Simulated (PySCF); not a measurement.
Predicted microwave data (PBE0-D3(BJ)/def2-SVP geometry optimisation, gas phase (PySCF 2.14.0)) for one isomer of CH7BClNSi:

- Rotational constants: A = 4324, B = 1746, C = 1395 MHz
- Dipole components: |μa| = 0.06 D, |μb| = 2.75 D, |μc| = 0.09 D
- Inertial defect: -44.06 u·Å²
- κ: -0.76

Problem. Which structure is it? (One computed conformer of each.)
A. `[NH2:1][BH:2][CH2:3][SiH2:4][Cl:5]` with N1–B2–C3–Si4 -83°, B2–C3–Si4–Cl5 -52°
B. `[NH2:1][B:2]([Cl:3])[CH2:4][SiH3:5]` with N1–B2–C4–Si5 -100°

Solution. B. It is NB(Cl)C[SiH3], an asymmetric top, point group C1. The candidates at the same level (rigid rotor, commonest isotopes):

```json
{"SMILES": "NB(Cl)C[SiH3]", "A (MHz)": "4324", "B (MHz)": "1746", "C (MHz)": "1395", "μa (D)": "0.06", "μb (D)": "2.75", "μc (D)": "0.09", "Δ (u·Å²)": "-44.06", "point group": "C1", "rotor": "asymmetric top"}
{"SMILES": "NBC[SiH2]Cl", "A (MHz)": "4884", "B (MHz)": "1655", "C (MHz)": "1421", "μa (D)": "2.65", "μb (D)": "1.09", "μc (D)": "1.19", "Δ (u·Å²)": "-53.06", "point group": "C1", "rotor": "asymmetric top"}
```

`NBC[SiH2]Cl` has A 13 % too high. No structure here is proved a minimum.

Run times: of two timed runs behind this (PBE0-D3(BJ)/def2-SVP geometry optimisation; inputs of 12 atoms), the shorter took 38 s of wall time and the longer 57 s, on one thread of Arm Neoverse V1. The hosts were shared with other jobs.
